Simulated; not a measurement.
Values are calculated unless marked as measured or tabulated.
Species: Md+. Configuration: [Rn] 5f13 6d1 (not the ground configuration). Level of theory: scalar-relativistic Kohn-Sham, PBE, spin-unpolarised, spherical densities, finite nucleus; Fermi nuclear charge, rms radius 5.89 fm (estimated from 0.836 A^(1/3) + 0.57 fm) (a radial shooting solver on a logarithmic mesh with Libxc functionals).

Normalised radial functions P(r) = r R(r), r in bohr:

```
   r/bohr * 5d (the largest magnitude, 1.31, reaches the edge; | marks zero)
 0.002448                             *
 0.003371                             *
 0.004642                             *
 0.006342                             *
 0.008734                             *
  0.01203                             |*
  0.01656                             |*
  0.02281                             | *
  0.03141                             |   *
  0.04291                             |      *
   0.0591                             |          *
  0.08138                             |          *
   0.1121                             |      *
   0.1543                        *    |
   0.2109              *              |
   0.2904                *            |
   0.3999                             |     *
   0.5507                             |                        *
   0.7584                             |                          *
    1.036                             |               *
    1.427                             |     *
    1.965                             |*
    2.706                             *
    3.726                             *
    5.091                             *
    7.011                             *
    9.655                             *
```

5d: eigenvalue -147.68 eV, 2 radial nodes at r = 0.138, 0.368 bohr, <r> = 0.729 bohr, 90 % of the charge inside 1.06 bohr.

Timing: the run behind this needed 0.18 s of wall time on one thread (processor not recorded).
